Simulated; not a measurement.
Values are calculated unless marked as measured or tabulated.
All-electron atom: At in [Hg] 6p5. Level of theory: scalar-relativistic Kohn-Sham, PBE, spin-polarised, spherical densities, point nucleus; open shells are filled with parallel spins first (spin-orbit coupling, left out, can overturn this in heavy ions) (a radial shooting solver on a logarithmic mesh with Libxc functionals).

Normalised radial functions P(r) = r R(r), r in bohr:

```
   r/bohr * 6s up, o 6s down (the largest magnitude, 0.841, reaches the edge; | marks zero, & curves that meet)
 0.002343                             | &
 0.002728                             | &
 0.003176                             |  &
 0.003697                             |  &
 0.004304                             |  &
 0.005011                             |  &
 0.005833                             |  &
 0.006791                             |  &
 0.007905                             |  &
 0.009203                             |  &
  0.01071                             | &
  0.01247                             | &
  0.01452                             |&
   0.0169                             &
  0.01968                            &|
  0.02309                           & |
  0.02688                          &  |
   0.0313                         &   |
  0.03644                        &    |
  0.04242                        &    |
  0.04938                         &   |
  0.05749                          &  |
  0.06692                            &|
  0.07791                             |&
   0.0907                             |   &
   0.1056                             |     &
   0.1229                             |      &
   0.1431                             |     &
   0.1666                             |  &
   0.1939                           & |
   0.2258                       &     |
   0.2649                    &        |
   0.3084                    &        |
   0.3591                        &    |
    0.418                             |&
   0.4866                             |       &
   0.5665                             |            &
   0.6595                             |             &
   0.7678                             |         &
   0.8939                             | &
    1.041                     o*      |
    1.211            &                |
     1.41     &                       |
    1.642  &                          |
    1.911   &                         |
    2.225      &                      |
     2.59            &                |
     3.04                 &           |
    3.539                      &      |
     4.12                         &   |
    4.796                           & |
    5.583                            &|
      6.5                             &
    7.567                             &
    8.809                             &
```

6s up: eigenvalue -19.612 eV, 5 radial nodes at r = 0.0176, 0.0714, 0.184, 0.410, 0.930 bohr, <r> = 1.96 bohr, 90 % of the charge inside 2.84 bohr. 6s down: eigenvalue -19.092 eV, 5 radial nodes at r = 0.0176, 0.0714, 0.184, 0.410, 0.929 bohr, <r> = 1.95 bohr, 90 % of the charge inside 2.83 bohr.

The calculation behind this needed 0.34 s of wall time on one thread (processor not recorded).
